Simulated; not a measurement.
```yaml
crystal:
  periodic: [false, false, false]
  atoms:
    - {symbol: Nd, position_ang: [-0.068380, -0.007773, 0.034607]}
    - {symbol: N, position_ang: [0.770272, -0.408028, 2.333665]}
    - {symbol: C, position_ang: [2.052611, 0.057759, 2.061355]}
    - {symbol: N, position_ang: [2.293522, 0.211816, 0.728331]}
    - {symbol: H, position_ang: [0.681660, -0.563084, 3.358812]}
    - {symbol: H, position_ang: [2.802973, 0.142312, 2.801983]}
    - {symbol: H, position_ang: [3.261707, 0.547109, 0.504564]}
    - {symbol: N, position_ang: [-2.339801, 0.808693, 0.370997]}
    - {symbol: C, position_ang: [-2.067956, 2.022244, -0.043452]}
    - {symbol: N, position_ang: [-0.745174, 2.232347, -0.189495]}
    - {symbol: H, position_ang: [-3.338832, 0.653285, 0.480511]}
    - {symbol: H, position_ang: [-2.782648, 2.794622, -0.165051]}
    - {symbol: H, position_ang: [-0.525543, 3.288420, -0.481740]}
    - {symbol: N, position_ang: [-0.415743, -2.335131, -0.805502]}
    - {symbol: C, position_ang: [0.002048, -2.018287, -1.994225]}
    - {symbol: N, position_ang: [0.178402, -0.740347, -2.258403]}
    - {symbol: H, position_ang: [-0.558542, -3.395841, -0.663611]}
    - {symbol: H, position_ang: [0.114257, -2.734784, -2.816476]}
    - {symbol: H, position_ang: [0.530734, -0.525931, -3.209304]}
basis:
  gaussian: {orbitals: def2-TZVP, nuclear_model: gaussian}
magnetization: {spin_polarized: true, initial_magnetization: 3}
hamiltonian: {xc: {name: wB97X-V}}
output: {forces: true}
```

```sh
$ dft run in.yaml --threads 4 --pin off --events-out ev --progress --plain --max-ram 6963MiB
```

Does this run fit into the memory that it is given?

No. It has 426 basis functions, and the program plans for 8 GiB where 7 GiB are given.

The run behind this (19 atoms in its input) lasted 4.1 s of wall time on 4 threads of AMD EPYC 9R45. The host was shared with other jobs. The program was a development build.
